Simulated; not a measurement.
Values are calculated unless marked as measured or tabulated.
Hg VIII, configuration [Xe] 4f14 5d4 6s1 (not the ground configuration).

Code: a radial shooting solver on a logarithmic mesh with Libxc functionals. Model: Dirac Kohn-Sham, PW91, spin-unpolarised, spherical densities, finite nucleus; open shells fill j = l - 1/2 first; Fermi nuclear charge, rms radius 5.4648 fm.

Energy parts (hartree):
part                       energy
total                 -19645.4185
kinetic                22651.0681
electron-nucleus      -49248.5504
Hartree                 7323.4272
exchange-correlation    -371.3635

Orbitals (lengths in bohr, moments of r in powers of bohr; <r^-3> diverges for s and p1/2; r(max) is where P^2 peaks):
orbital  occ.  eigenvalue (hartree)  <r^-3>   r(max)  small-component weight
1s1/2       2             -3054.477       -  0.01022                9.25e-02
2s1/2       2             -544.4171       -  0.05937                2.13e-02
2p1/2       2             -522.7047       -  0.04361                2.14e-02
2p3/2       4             -451.1149   21440  0.05110                1.89e-02
3s1/2       2             -132.3541       -   0.1670                7.12e-03
3p1/2       2             -122.5325       -   0.1558                7.07e-03
3p3/2       4             -106.6727    5012   0.1709                6.36e-03
3d3/2       4             -90.34341   876.9   0.1330                6.25e-03
3d5/2       6             -86.94417   723.5   0.1371                6.05e-03
4s1/2       2             -32.32357       -   0.3762                2.43e-03
4p1/2       2             -28.10374       -   0.3741                2.33e-03
4p3/2       4             -24.27022    1216   0.4051                2.06e-03
4d3/2       4             -17.35572   191.6   0.3974                1.86e-03
4d5/2       6             -16.64030   154.5   0.4069                1.79e-03
5s1/2       2              -8.34270       -   0.8229                6.52e-04
4f5/2       6              -7.73472   32.93   0.3638                1.43e-03
4f7/2       8              -7.57936   31.27   0.3683                1.40e-03
5p1/2       2              -6.90747       -   0.8633                5.76e-04
5p3/2       4              -6.17348   232.5   0.9358                5.02e-04
5d3/2       4              -4.09609   27.72    1.069                3.60e-04
5d5/2       0              -3.99380   22.32    1.094                3.46e-04
6s1/2       1              -3.17847       -    1.764                1.89e-04
6p1/2       0              -2.72728       -    1.921                1.63e-04
6p3/2       0              -2.55243   56.78    2.058                1.48e-04
7s1/2       0              -1.69473       -    3.268                8.82e-05

The highest occupied level is 6s1/2 at -86.491 eV. The configuration is held as typed, so some empty levels lie below it. The density falls to 0.001 e/bohr^3 at r = 3.00 bohr. Summed over all electrons, <r^2> = 27.21 bohr^2, which gives a Langevin (diamagnetic) susceptibility term of -21.5 x 10^-6 cm^3/mol. The electron density at the nucleus is 2.324e+06 e/bohr^3.

Timing: the calculation behind this took 0.22 s (wall time) on one thread (processor not recorded).
